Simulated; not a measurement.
## One elementary step

Start structure (CH₅AlBrF, singlet), relaxed at PBE0-D4/def2-TZVP:

```xyz
9
angstrom
Al -0.4020 -0.0196 -0.7329
H -0.0378 -0.0788 -2.2715
C 0.2413 -1.2675 0.6104
F -1.7379 0.9168 -0.3537
H -0.2576 2.7539 0.1465
Br 1.0811 2.2935 -0.0392
H 1.3127 -1.4596 0.4983
H 0.0662 -0.9053 1.6266
H -0.2661 -2.2335 0.5155
```

The step: CH₄AlF ([CH3][AlH][F]) + HBr → CH₃AlBrF ([CH3][Al]([F])[Br]) + H₂; bonds formed: H2–H5; dative contacts that become bonds: Al1–Br6; bonds broken: Al1–H2, H5–Br6. Computed with an electronic-structure code (basis: def2-TZVPP and def2-QZVPP); correlated methods freeze the cores. Filled d shells of the heavier atoms are correlated. The def2 sets are not built for correlating such inner shells, so the correlated values are less sure here. Extrapolation: Hartree–Fock as exp(−7.88 √X), correlation as X^−2.97. Energies below are by CCSD(T) at an estimated basis limit (MP2 extrapolated from triple and quadruple zeta, plus CCSD(T) − MP2 in triple zeta).

What are the electronic barrier and the energy of the step, from the start structure to the end structure? (An estimate is asked for; the value comes from the calculation.)

The calculation gives: Barrier 5.68 kcal/mol; step energy -30.84 kcal/mol (downhill); reverse barrier, their difference, 36.52 kcal/mol. Barrier and step energy count from the start structure, the reverse barrier from the end structure.

The saddle point: One imaginary mode of 283i cm⁻¹.
```
   pair  start (Å)  saddle (Å)  end (Å)
Al1–Br6       2.83        2.75     2.26
  H2–H5       3.73        1.51     0.75
 Al1–H2       1.58        1.63     2.35
 H5–Br6       1.43        1.50     3.17
```

Zero-point energy (harmonic, PBE0-D4): ZPE is 32.86 kcal/mol at the start and 32.56 kcal/mol at the saddle, so the barrier goes from 5.68 to 5.38 kcal/mol.

No T1 diagnostic of these runs exceeds 0.010.

Labels in which every atom is bracketed show which atoms are joined, not bond orders.

For scale, one of the runs: CCSD(T)/def2-TZVPP, 222 basis functions, launched by `dft run in.yaml --threads 4 --pin off --events-out ev --progress --plain --max-ram 9574MiB`. Time: 2.1 min of wall clock on 4 CPU threads of an Arm Neoverse V2; the host was shared. Peak host memory: 3.5 GiB.
